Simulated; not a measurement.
Input (RPA@PBE/cc-pVTZ):

Input:
```yaml
crystal:
  periodic: [false, false, false]
  atoms:
    - {symbol: C, position_ang: [-1.98288766, 0.98117133, 0.68826476]}
    - {symbol: C, position_ang: [-0.90202812, -0.09139298, 0.54358122]}
    - {symbol: C, position_ang: [-1.49109793, -1.37583751, -0.07774596]}
    - {symbol: C, position_ang: [0.26697941, 0.41210505, -0.23211992]}
    - {symbol: C, position_ang: [1.54914016, -0.32291454, -0.28102756]}
    - {symbol: O, position_ang: [2.60393628, 0.58720319, -0.59563491]}
    - {symbol: H, position_ang: [-2.37274956, 1.26721978, -0.29203707]}
    - {symbol: H, position_ang: [-1.58573918, 1.87787162, 1.16627898]}
    - {symbol: H, position_ang: [-2.81971991, 0.61661891, 1.28700740]}
    - {symbol: H, position_ang: [-0.54950916, -0.36179358, 1.54909670]}
    - {symbol: H, position_ang: [-2.32160163, -1.74919410, 0.52602086]}
    - {symbol: H, position_ang: [-1.86412953, -1.17674787, -1.08498130]}
    - {symbol: H, position_ang: [-0.74227335, -2.16663381, -0.14578450]}
    - {symbol: H, position_ang: [0.14635120, 1.24154718, -0.91939504]}
    - {symbol: H, position_ang: [1.73278148, -0.82129651, 0.68308003]}
    - {symbol: H, position_ang: [1.51095113, -1.12252911, -1.04308614]}
    - {symbol: H, position_ang: [3.39351311, 0.07852404, -0.80683588]}
basis:
  gaussian:
    orbitals: cc-pVTZ
hamiltonian:
  xc: pbe
magnetization: {spin_polarized: true, initial_magnetization: 1}
correlation: {method: rpa, electrons: outside_noble_gas}
```

End of the output:

```
WARN dft: RAYON_NUM_THREADS=12 ignored (pool sized by the plan → 12); use --threads N
Functional definition: PBE
integrals: 1.16 GiB planned
1889 factors; integrals over basis functions are off by at most 9.1e-4 eV
0.43 GiB of the device are held for the grids
1.92 GiB of device memory are held for the factors and their scratch space
mean field: 2.55 GiB planned
mean field evaluation 1: about -7383.8709 eV, gradient 6.5e1 eV
mean field evaluation 2: about -7383.8584 eV, gradient 6.5e1 eV
mean field evaluation 4: about -7402.0856 eV, gradient 1.2e1 eV
mean field evaluation 8: about -7402.7590 eV, gradient 7.2e-1 eV
mean field evaluation 16: about -7402.7597 eV, gradient 9.9e-4 eV
mean field -7402.75967673 eV, -272.0464003493 hartree, gradient 1.0e-6 eV, S^2 0.753626; 0 other end points of the search recorded, 0 dependent functions left out
6 core orbitals not correlated
reference -7363.21539076 eV, -270.5931746438 hartree; 19, 18 occupied and 309, 310 virtual orbitals, 1889 factors
Total energy: -7412.48747101 eV, -272.4038901953 hartree
```
